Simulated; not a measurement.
Values are calculated unless marked as measured or tabulated.
Ionisation of neutral rutherfordium, [Rn] 5f14 6d2 7s2, to [Rn] 5f14 6d1 7s2 as the strength of local exchange is varied. Code: a radial shooting solver on a logarithmic mesh with Libxc functionals. Model: scalar-relativistic Kohn-Sham, Slater X-alpha exchange (alpha = 2/3 is LDA exchange), no correlation, spin-polarised, spherical densities, point nucleus; open shells are filled with parallel spins first (spin-orbit coupling, left out, can overturn this in heavy ions).

| alpha | E(Rf) (hartree) | exchange (hartree) | IE (eV) | -e of the level emptied (eV) | <r> of it (bohr) |
|---|---|---|---|---|---|
| 0.648 | -38479.0077 | -547.7937 | 4.986 | 1.702 (6d) | 2.909 |
| 0.667 | -38495.2478 | -564.1096 | 5.158 | 1.837 (6d) | 2.873 |
| 0.828 | -38633.1549 | -702.9409 | 6.729 | 3.123 (6d) | 2.627 |
| 0.898 | -38693.2781 | -763.6231 | 7.472 | 3.758 (6d) | 2.542 |
| 0.927 | -38718.2153 | -788.8198 | 7.789 | 4.034 (6d) | 2.510 |
| 1.025 | -38802.6114 | -874.2134 | 8.904 | 5.016 (6d) | 2.412 |
| 1.034 | -38810.3718 | -882.0747 | 9.010 | 5.110 (6d) | 2.404 |
| 1.044 | -38818.9964 | -890.8133 | 9.128 | 5.215 (6d) | 2.394 |

NIST Atomic Spectra Database: 6.02 +/- 0.04 eV (theoretical). The Delta-SCF value meets it near alpha = 0.76. Open shells are spherical and high-spin; term and fine-structure splittings are not resolved. Spin-orbit splitting is averaged out at the scalar-relativistic level.

Run times: 16 timed runs behind this needed 0.4 to 0.47 s of wall time each (median 0.43 s), on one thread (processor not recorded).
